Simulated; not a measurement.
A set of 12 reactions (redistribution), with CCSD(T)/CBS values in kJ/mol:

```tsv
reaction	ΔE
`C=C([SiH3])NBF` + `C[SeH]` → `FB[SeH]` + `C=C([SiH3])NC`	89.1
`CC(=O)OBCl` + `F[SiH](F)[AlH2]` → `[AlH2][BH]Cl` + `CC(=O)O[SiH](F)F`	13.3
`[OH][AlH][SiH2]O` + `C=C[SiH2][SiH2]F` → `O[SiH2][AlH][F]` + `C=C[SiH2][SiH2]O`	-9.3
`[CH3][SnH]([CH3])[OH]` + `[Br][Al]([Br])[Br]` → `[CH3][SnH]([OH])[Br]` + `[CH3][Al]([Br])[Br]`	14.3
`[NH2][Cd][SH]` + `BC(=C)Br` → `[NH2][Cd][Br]` + `BC(=C)S`	-65.9
`[CH3][Al]([CH3])[TeH]` + `N[SiH]([SiH3])S` → `[CH3][AlH][TeH]` + `CS[SiH](N)[SiH3]`	56.4
`[OH][Ti]([SH])([Cl])[Cl]` + `CC1=CC(C(F)(F)F)=[O+][Ti-]([Cl])([Cl])([Cl])[O]1` → `CC1=CC(C(F)(F)F)=[O+][Ti-]([OH])([Cl])([Cl])[O]1` + `[SH][Ti]([Cl])([Cl])[Cl]`	0.2
`[CH2]1[AlH][GaH]1` + `[SH][Al]([SH])[Cl]` → `[Cl][Al]1[CH2][GaH]1` + `[SH][AlH][SH]`	-10.2
`C[Si@@H](O)O[Si@H](O)Cl` + `O[SiH](O)CCl` → `O[SiH](Cl)CCl` + `C[SiH](O)O[SiH](O)O`	-5.2
`O[SiH2]OP` + `CO[SiH](O)[GaH2]` → `[PH2][GaH2]` + `CO[SiH](O)O[SiH2]O`	-209.8
`N[SiH]1C[O][Al]1[OH]` + `N[SiH2][O][GeH3]` → `[OH][Al]1[O]C[SiH2]1` + `N[SiH2][O][GeH2][NH2]`	18.5
`BCSC[SiH3]` + `C[SiH2]BS` → `BB[SiH2]C` + `[SiH3]CSCS`	156.6
```

Gas-phase electronic energies from the program, PBE0-D4/def2-TZVP geometries. CBS: MP2 limit from def2 TZ/QZ plus the TZ coupled-cluster correction, frozen cores. This one scheme is used for every species. Functionals use def2-TZVPP. B3LYP here is the variant with VWN-RPA as its local correlation; programs differ in this. Elements past krypton have def2 core potentials. For Br, Cd, Ga, Ge, Se, Sn, Te, Ti outer-core shells are correlated without core-valence functions, which leaves a few kJ/mol of doubt a bond. Scalar relativity is left out up to krypton. One conformer a species, not always the lowest.

Give the mean, mean absolute and largest difference (level minus CCSD(T)/CBS, kJ/mol) for: PBE-D4, r2SCAN-D4, PBE0-D4, ωB97M-V, r2SCAN, B3LYP, MP2/def2-TZVPP, SCS-MP2/def2-TZVPP, CCSD/def2-TZVPP, CCSD(T)/def2-TZVPP, HF/def2-QZVPP, MP2/def2-QZVPP, HF/CBS(def2), MP2/CBS(def2). (Estimate.)

Computed: 
```
             level  mean  mean absolute  largest
            PBE-D4   0.9            6.5     17.2
         r2SCAN-D4  -0.9            3.1     -8.5
           PBE0-D4   0.1            4.0     11.0
           ωB97M-V   0.6            2.1     -6.8
            r2SCAN  -0.7            3.1     -8.7
             B3LYP   1.6            4.9     12.4
    MP2/def2-TZVPP   0.6            3.1      8.8
SCS-MP2/def2-TZVPP   0.7            2.3      5.1
   CCSD/def2-TZVPP   0.4            1.3      3.4
CCSD(T)/def2-TZVPP   0.5            1.6     -3.7
     HF/def2-QZVPP  -1.3            4.9    -16.3
    MP2/def2-QZVPP   0.3            2.3      6.7
      HF/CBS(def2)  -1.3            4.9    -16.3
     MP2/CBS(def2)   0.1            2.0     -5.7
```

The largest T1 diagnostic in the set is 0.026, for `[SH][Ti]([Cl])([Cl])[Cl]` (customary mark 0.02).

CCSD(T)/CBS is a level of theory with its own doubt, and the functionals carry their triple-zeta basis error, so these figures describe this set and don't rank the functionals.

Wall times of runs on species here (4 to 19 atoms): PBE-D4/def2-TZVPP single point (48 runs), 1.1 to 12 s each on 2 to 11 threads, plus one NVIDIA H100 GPU for 9 of the runs; r2SCAN-D4/def2-TZVPP single point (48 runs), 2.5 to 11 s each on 2 to 11 threads, plus one NVIDIA H100 GPU for 9 of the runs; wB97M-V/def2-TZVPP single point (48 runs), 4 to 27 s each on 2 to 11 threads, plus one NVIDIA H100 GPU for 9 of the runs; CCSD(T)/def2-QZVPP single point, 12 s on one NVIDIA H100 GPU, with 2 threads; PBE0-D4/def2-TZVP relaxation (48 runs), 9.5 s to 4.6 min each on 2 to 11 threads, plus one NVIDIA H100 GPU for 9 of the runs; PBE0-D4/def2-TZVP vibrational analysis (33 runs), 21 s to 5 min each on 2 to 4 threads, plus one NVIDIA H100 GPU for 2 of the runs. They ran on various AMD EPYC, Arm Neoverse and Intel Xeon processors (where recorded). Some hosts and some GPUs were shared, and the program was a development build.
